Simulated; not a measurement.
`[F][Zn][BH][SiH3]` + H–F → `FB[SiH3]` + `[F][ZnH]` at 400 K and 1 bar (cleavage of the B–Zn bond).

Program: an electronic-structure code. Geometries: PBE0-D4/def2-TZVP. ΔE: electronic, gas phase. CCSD(T)/CBS is the MP2 limit (def2-TZVPP, def2-QZVPP) plus CCSD(T) − MP2 in def2-TZVPP, frozen cores. This one scheme is used for every species. Scalar relativity is left out up to krypton. Each species was taken in one conformer, which may not be the lowest.

```json
{"species": "`[F][Zn][BH][SiH3]`", "CCSD(T)/CBS energy (Eh)": "-2194.43736", "H − E (kJ/mol)": "132.1", "S (J/(mol·K))": "387.4"}
{"species": "H–F", "CCSD(T)/CBS energy (Eh)": "-100.39570", "H − E (kJ/mol)": "36.5", "S (J/(mol·K))": "182.2"}
{"species": "`FB[SiH3]`", "CCSD(T)/CBS energy (Eh)": "-416.08982", "H − E (kJ/mol)": "126.4", "S (J/(mol·K))": "321.1"}
{"species": "`[F][ZnH]`", "CCSD(T)/CBS energy (Eh)": "-1878.79355", "H − E (kJ/mol)": "36.6", "S (J/(mol·K))": "246.9"}
```

H − E and S are ideal-gas, rigid-rotor, harmonic terms from PBE0-D4/def2-TZVP, for one conformer and one mirror image of each species. 1 Eh = 2625.50 kJ/mol, R = 8.31446 J/(mol·K).

Question: By hand: ΔE, ΔH, ΔS and ΔG.

Answer: ΔE = (-416.08982) + (-1878.79355) − (-2194.43736) − (-100.39570) = -0.05031 Eh = -132.1 kJ/mol. Δ(H − E) = 126.4 + 36.6 − 132.1 − 36.5 = -5.6, so ΔH = -137.7 kJ/mol. ΔS = 321.1 + 246.9 − 387.4 − 182.2 = -1.6 J/(mol·K). ΔG = -137.7 − 400 × (-1.6)/1000 = -137.1 kJ/mol.

Question: By hand: the equilibrium constant, and the temperature at which ΔG would vanish if ΔH and ΔS stayed fixed.

Answer: log₁₀ K = −ΔG/(RT ln 10) = 17.9. ΔG = 0 at ΔH/ΔS = 86062 K, far beyond where these terms or the molecules hold.

The number of gas molecules stays the same, so ΔS is small and ΔH decides. A doubt of 5 kJ/mol in ΔE shifts log₁₀ K by 0.7 here. Other conformers and mirror images would add mixing entropy, several J/(mol·K) or more a flexible species. Modes under 60 cm⁻¹, often nearly free rotors, make the harmonic entropy too high. These are equilibria of isolated gas molecules and say nothing of rates. Largest T1 diagnostic: 0.018 (customary marks: 0.02 for closed shells, 0.045 for open ones).

Wall-clock times of runs on species here (2 to 8 atoms): CCSD(T)/def2-QZVPP single point, 0.75 s on 2 threads; PBE0-D4/def2-TZVPP single point (4 runs), 0.15 to 4.1 s each on 2 to 4 threads; PBE0-D4/def2-TZVP relaxation (4 runs), 0.76 to 39 s each on 2 to 4 threads; CCSD(T)/def2-TZVPP single point (2 runs), 0.25 to 14 s each on 2 threads; MP2/def2-QZVPP single point, 8.5 s on 2 threads; PBE0-D4/def2-TZVP vibrational analysis (4 runs), 1.2 s to 2.4 min each on 2 to 4 threads. They ran on AMD EPYC 7R13 or Arm Neoverse N1 (where recorded). Some hosts were shared, so the times are rough. The program was a development build.
